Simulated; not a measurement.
Isomers of C3H10Si2, relaxed with PBE0-D4/def2-TZVP; electronic energies, one conformer each and not always the lowest. Functionals use def2-TZVPP; CBS adds triple-zeta CCSD(T) − MP2 to the MP2 limit of def2-TZVPP and def2-QZVPP.

Task: Order them by energy at frozen-core CCSD(T)/CBS, lowest first. (Estimate.)
A. `C[SiH]1C[SiH2]C1`
B. `C=C(C)[SiH2][SiH3]`
C. `CC=C([SiH3])[SiH3]`
D. `C=C([SiH3])C[SiH3]`
E. `C1C[SiH2][SiH2]C1`

Result: A (0.0 kJ/mol), E (55.9 kJ/mol), C (137.0 kJ/mol), B (141.1 kJ/mol), D (149.2 kJ/mol).

Task: How do B3LYP, B3LYP-D4, PBE-D4, r2SCAN-D4 place them (kJ/mol, against `C[SiH]1C[SiH2]C1`)? (Best estimate.)

Result: the program gave:
```
              isomer  B3LYP  B3LYP-D4  PBE-D4  r2SCAN-D4
`CC=C([SiH3])[SiH3]`  121.1     121.5   142.0      147.1
 `C1C[SiH2][SiH2]C1`   55.9      52.9    47.7       59.7
`C=C([SiH3])C[SiH3]`  134.7     134.1   155.9      162.0
`C=C(C)[SiH2][SiH3]`  121.8     124.5   136.0      148.1
```

B3LYP here is the variant with VWN-RPA as its local correlation; programs differ in this.

Wall-clock times of runs on species here (15 atoms): PBE-D4/def2-TZVPP single point (5 runs), 3 to 4.5 s each; CCSD(T)/def2-TZVPP single point (5 runs), 9.5 to 21 min each. They ran on 4 threads of various AMD EPYC, Arm Neoverse and Intel Xeon processors. The hosts were shared, so the times are rough. The program was a development build.
